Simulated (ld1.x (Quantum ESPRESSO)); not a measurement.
# Configuration tests for Pt (Z = 78) (PAW)

| Property | Result |
| --- | --- |
| Element | platinum (Pt) |
| Generator | ld1.x (Quantum ESPRESSO) 7.5 |
| Type | PAW |
| Functional | PBE |
| Relativity | scalar-relativistic |
| Frozen core | [Kr] 4d10 |
| Valence charge | 32 |
| Reference configuration | 4f14 5s2 5p6 5d10 6s0 6p0 |
| Partial waves | 5s (bound): rcut 1.25, rcutus 1.45 bohr; 6s (bound, empty): rcut 1.25, rcutus 1.45 bohr; 5p (bound): rcut 1.45, rcutus 1.60 bohr; 6p (bound, empty): rcut 1.45, rcutus 1.60 bohr; 5d (bound): rcut 1.60, rcutus 2.00 bohr; 5d channel at 0.8 Ry: rcut 1.60, rcutus 2.00 bohr; 4f (bound): rcut 0.50, rcutus 0.65 bohr; 4f channel at -2.9 Ry: rcut 0.50, rcutus 0.65 bohr |
| Local potential | all-electron potential smoothed inside 0.80 bohr (lloc = -1) |
| Core correction | Bessel-smoothed model core, default radius (core density twice the valence density) |
| Augmentation charge | BESSEL, radius 0.55 bohr |

Energies are relative to the spin-unpolarised reference configuration 4f14 5s2 5p6 5d10 6s0 6p0; without spin polarisation the order of configurations can differ from experiment. Not all tests gave a result: test run stopped at test 4 of 7 (negative rho). The frozen-core shift is the all-electron ΔE with the core orbitals held at their reference shape minus the fully relaxed ΔE.

Its overlap operator is not positive definite in a basis up to 400 Ry (lowest eigenvalue s -0.36, p -0.09), so the file is unfit for use: the generalised eigenproblem breaks down once the basis is large enough, and its test numbers describe a broken file.

```tsv
valence configuration	charge	ΔE all-electron (eV)	error AE − PS (meV)	frozen-core shift (meV)
4f14 5s2 5p6 5d9 6s1 6p0	0	0.018	+34	-5.7
4f14 5s2 5p6 5d9 6s0 6p0	+1	9.212	+5.6	-1.8
4f14 5s2 5p6 5d8 6s0 6p0	+2	29.177	+58	-2.2
```

A variational frozen-core shift is positive and of second order in the change. This column holds negative values, so the frozen-core run of ld1.x carries numerical noise or an error of first order here, and the column gives no more than the rough size of the effect.

Note: ghost state, extra bound levels that the all-electron valence spectrum of the same l lacks: d at -71.1 eV (s, p not tested). A true bound ghost makes a file unfit for plane-wave use.

The run behind this took 4.4 s (wall time) on one thread (processor not recorded).
